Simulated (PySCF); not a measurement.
Members of one family of related compounds. Computed, not measured: TDDFT CAM-B3LYP/def2-SVPD, vertical, gas phase, core orbitals frozen in the response (PySCF 2.14.0, density-fitted response routines). Geometries: PBE0-D3(BJ)/def2-SVP; one conformer of each isolated species. Triplets are in the Tamm–Dancoff approximation. 'Strongest' means the level of largest summed f among the lowest 10 singlets; it needn't be the same kind of state in each. Relativistic effects are left out although some hold elements past zinc.

Task: Rank by computed HOMO energy, lowest first.
A. `COC[SiH2][SiH3]`
B. `CC(=O)[SiH2][SiH3]`
C. `[SiH3][SiH2][O][GeH3]`
D. `O=C[SiH2][SiH3]`
E. `[SiH3][SiH2]B(Cl)Cl`
F. `[SiH3][SiH2]N1CCCC1`

Result: E (-9.40 eV), A (-9.18 eV), C (-9.02 eV), D (-8.55 eV), B (-8.37 eV), F (-7.70 eV).

```tsv
SMILES	HOMO (eV)	strongest (eV)	S1 (eV)	f (S1)	f (strongest)	α (au)	S1 mainly
[SiH3][SiH2]B(Cl)Cl	-9.40	5.88	4.70	0.034	0.14	102.0	H→L (78%)
COC[SiH2][SiH3]	-9.18	7.91	7.09	0.011	0.18	90.1	H→L (73%)
[SiH3][SiH2][O][GeH3]	-9.02	7.68	6.08	0.006	0.19	91.3	H→L (90%)
O=C[SiH2][SiH3]	-8.55	7.31	3.27	0.000	0.10	74.9	H→L (95%)
CC(=O)[SiH2][SiH3]	-8.37	7.00	3.58	0.003	0.17	87.8	H→L (92%)
[SiH3][SiH2]N1CCCC1	-7.70	6.96	5.56	0.013	0.08	112.0	H→L (90%)
```

H and L stand for HOMO and LUMO.

Run times: 6 timed runs behind this (TDDFT CAM-B3LYP/def2-SVPD; inputs of 10 to 20 atoms) took 48 s to 5.2 min of wall time each (median 71 s), on one thread of Intel Xeon Platinum 8488C (where recorded). Some hosts were shared, so the times are rough.
